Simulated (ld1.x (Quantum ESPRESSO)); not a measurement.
Pseudopotential generation for Ti: PAW, PBE, fully relativistic.

```
Element                 : Ti (Z = 22)
Generator               : ld1.x (Quantum ESPRESSO) 7.5
Type                    : PAW
Functional              : PBE
Relativity              : fully relativistic
Frozen core             : [Ne] 3s2
Valence charge          : 10
Reference configuration : 3p6 3d2 4s1 4p0 (charge +1)
Partial waves           : 4s (bound): rcut 2.85, rcutus 3.10 bohr; 4s channel at 0.1 Ry: rcut 2.85, rcutus 3.10 bohr; 3p (bound): rcut 1.45, rcutus 1.75 bohr; 4p (bound, empty): rcut 1.45, rcutus 1.75 bohr; 3d (bound): rcut 1.30, rcutus 1.60 bohr; 3d channel at 4.3 Ry: rcut 1.30, rcutus 1.60 bohr
Local potential         : all-electron potential smoothed inside 2.40 bohr (lloc = -2)
Core correction         : Bessel-smoothed model core, default radius (core density twice the valence density)
Augmentation charge     : BESSEL, radius 1.20 bohr
```

Open shells are filled in proportion to 2j + 1 (rel_dist='average').

All-electron outer shells of the reference configuration (PBE, scalar-relativistic, ld1.x):

```csv
shell,level (eV),outermost node (bohr),outermost maximum (bohr)
3s,-69.92,0.40,0.87
3p,-46.15,0.37,0.90
3d,-11.37,–,0.98
4s,-10.35,1.24,2.74
4p,-6.61,1.37,3.35
```

Results:

| Item | Value |
| --- | --- |
| Configuration tests | 2 of 7 tests not solved or not reliable; not counted: 3p6 3d1 4s0 4p0 (solver errors, printed error -534 eV); 3p6 3d0 4s0 4p0 (solver errors, printed error -415 eV) |

The ghost test of this file was not conclusive.

Generation and tests took about 2.1 s on one core of a shared server CPU.
